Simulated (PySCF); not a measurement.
PySCF 2.14.0 with density-fitted response routines calculation with structure optimised with GFN2-xTB and NMR shieldings at PBE0/pcSseg-1/GIAO; equivalent nuclei averaged, no solvent, one conformer, non-relativistic.

Scale: $^{1}$H, $^{13}$C against TMS (reference shieldings calculated alike). Acid and N–H amide carbonyl carbons lie up to 10 ppm further downfield in solution (hydrogen bonding). Shifts are as computed. Against solution values, carbons near 30 ppm lie about +3 ppm off and those near 130 ppm about +5 ppm; carbons on Cl a further +6 ppm. Of 1211 compounds with measured shifts, 218 miss one by over three times the rms of a fit or turn the order of signals round; such compounds aren't used in these exercises. Carbons bonded to Cl come out too deshielded. OH and NH positions are gas-phase values without hydrogen bonding to other molecules.

(1) Order these molecules by the shift of their most shielded carbon-bound hydrogen, lowest δ first.
A. Cc1nnn(C(C)C)c1C
B. COc1nccpc1F
C. CC(C)(C)Cn1nccn1
D. Fc1cpcpc1
E. CC(C)(C)C(=O)O
F. Cc1cccc(C(=O)F)c1

(2) Order these molecules by the shift of their most deshielded carbon, lowest δ first.
A. Cc1cccc(C(=O)F)c1
B. Cc1nnn(C(C)C)c1C
C. CC(C)(C)C(=O)O
D. Cl[C@@H]1CC=COC1
E. COc1nccpc1F

(3) How many $^{13}$C and $^{1}$H signals does each give (equivalence by symmetry and fast rotation, but not about amide C–N or C=N bonds)? `Fc1cpcpc1`, `Cc1nnn(C(C)C)c1C`, `Cc1cccc(C(=O)F)c1`, `COc1nccpc1F`, `CC(C)(C)C(=O)O`, `CC(C)(C)Cn1nccn1`, `Cl[C@@H]1CC=COC1`

Answers

(1) C (0.97 ppm, hydrogen on a methyl carbon), E (1.29 ppm, hydrogen on a methyl carbon), A (1.64 ppm, hydrogen on a methyl carbon), F (2.61 ppm, hydrogen on a methyl carbon on an aromatic ring), B (4.19 ppm, hydrogen on a methyl carbon bonded to O), D (8.97 ppm, hydrogen on an aromatic CH).

(2) B (143.0 ppm, substituted aromatic carbon next to a ring nitrogen), D (151.8 ppm, alkene carbon bearing oxygen), A (166.1 ppm, carbonyl carbon), C (183.6 ppm, carboxylic acid carbon), E (194.5 ppm, aromatic carbon bearing fluorine).

(3) Fc1cpcpc1: 3 C, 2 H; Cc1nnn(C(C)C)c1C: 6 C, 4 H; Cc1cccc(C(=O)F)c1: 8 C, 5 H; COc1nccpc1F: 5 C, 3 H; CC(C)(C)C(=O)O: 3 C, 2 H; CC(C)(C)Cn1nccn1: 4 C, 3 H; Cl[C@@H]1CC=COC1: 5 C, 7 H.

Cost: 7 timed runs behind this (PBE0/pcSseg-1 NMR shielding; inputs of 10 to 23 atoms) needed 14 to 65 s of wall time each (median 32 s), on one thread of Arm Neoverse V1 (where recorded). Some hosts were shared with other jobs, which can slow a run.
